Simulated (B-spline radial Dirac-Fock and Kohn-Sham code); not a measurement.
These are calculated numbers from a radial finite-basis atomic code; the model is ΔSCF Dirac-Fock with Breit, self-energy and vacuum polarisation, finite nucleus, configuration average. Free neutral atoms up to Cf, the lines Kα1, Kβ1, Lα1, Lβ1, Lβ2, Lγ1, Lℓ and Mα1 where both subshells are closed (so no Lα of most 3d metals and no Mα of most lanthanides); Na, Y were not searched.

**Question.** Kr Kβ1 is computed at 14109.1 eV. Which of the searched lines of other elements lie within 125 eV and could overlap it in an energy-dispersive spectrum?

**Answer.** Rn Lβ2 at 14075.5 eV (-34); Sr Kα1 at 14163.5 eV (+54).
